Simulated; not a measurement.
trans-Ge(NCMe)2Cl4 (C₄H₆Cl₄GeN₂). Total charge 0; singlet. Geometry PBE-D4/def2-SVP.

```tsv
atom	x (Å)	y (Å)	z (Å)
Ge1	-0.006	0.000	0.008
N2	-0.458	2.052	-0.325
C3	-0.678	3.176	-0.527
C4	-0.953	4.576	-0.777
H5	-0.525	5.197	0.035
H6	-2.048	4.745	-0.821
H7	-0.502	4.883	-1.742
N8	0.447	-2.052	0.339
C9	0.676	-3.176	0.529
C10	0.963	-4.576	0.765
H11	0.658	-5.178	-0.113
H12	0.406	-4.930	1.656
H13	2.048	-4.716	0.940
Cl14	-1.126	0.064	1.961
Cl15	1.110	-0.061	-1.947
Cl16	1.887	0.591	1.076
Cl17	-1.899	-0.595	-1.057
```

**Question.** Estimate the orbital energies around the gap (eV) with HF/STO-3G, PBE-D4/def2-SVP, r2SCAN-D4/def2-TZVP, B97M-V/def2-TZVP, PBE0-D4/def2-TZVP.

**Answer.** 
| orbital | HF/STO-3G | PBE-D4/def2-SVP | r2SCAN-D4/def2-TZVP | B97M-V/def2-TZVP | PBE0-D4/def2-TZVP |
| --- | --- | --- | --- | --- | --- |
| HOMO−13 | -13.67 | -9.46 | -9.89 | -10.06 | -11.02 |
| HOMO−12 | -13.67 | -9.46 | -9.88 | -9.89 | -11.02 |
| HOMO−11 | -12.57 | -9.17 | -9.87 | -9.89 | -10.98 |
| HOMO−10 | -11.92 | -8.51 | -9.14 | -9.16 | -10.17 |
| HOMO−9 | -11.92 | -8.51 | -9.13 | -9.16 | -10.16 |
| HOMO−8 | -10.29 | -7.05 | -7.83 | -7.90 | -9.00 |
| HOMO−7 | -9.80 | -6.49 | -7.16 | -7.25 | -8.19 |
| HOMO−6 | -9.46 | -6.35 | -7.12 | -7.23 | -8.01 |
| HOMO−5 | -9.46 | -6.22 | -6.95 | -7.03 | -8.01 |
| HOMO−4 | -9.31 | -6.21 | -6.95 | -7.03 | -7.99 |
| HOMO−3 | -9.00 | -5.92 | -6.69 | -6.78 | -7.74 |
| HOMO−2 | -8.99 | -5.81 | -6.58 | -6.68 | -7.64 |
| HOMO−1 | -8.51 | -5.80 | -6.57 | -6.67 | -7.63 |
| HOMO | -8.14 | -5.10 | -5.83 | -5.94 | -6.88 |
| LUMO | 5.99 | -2.02 | -2.28 | -2.22 | -1.54 |
| LUMO+1 | 6.49 | -1.56 | -1.51 | -1.39 | -0.66 |
| LUMO+2 | 6.50 | -1.56 | -1.51 | -1.39 | -0.66 |
| LUMO+3 | 6.77 | -1.54 | -1.49 | -1.37 | -0.65 |
| LUMO+4 | 6.77 | -1.54 | -1.48 | -1.37 | -0.64 |
| LUMO+5 | 9.01 | 0.22 | 0.42 | -0.25 | 0.37 |

Run times: 5 timed runs behind this (inputs of 17 atoms) took 0.9 to 42 s of wall time each (median 19 s), on 4 threads of Arm Neoverse V1. Of these: PBE-D4/def2-SVP single point, 4.3 s; r2SCAN-D4/def2-TZVP single point, 19 s; B97M-V/def2-TZVP single point, 41 s; PBE0-D4/def2-TZVP single point, 42 s. Launch command: `dft run in.yaml --threads 4 --pin off --events-out ev --progress --plain --max-ram 6963MiB`. Each time covers all that its run computed. The hosts were shared, and the program was a development build.
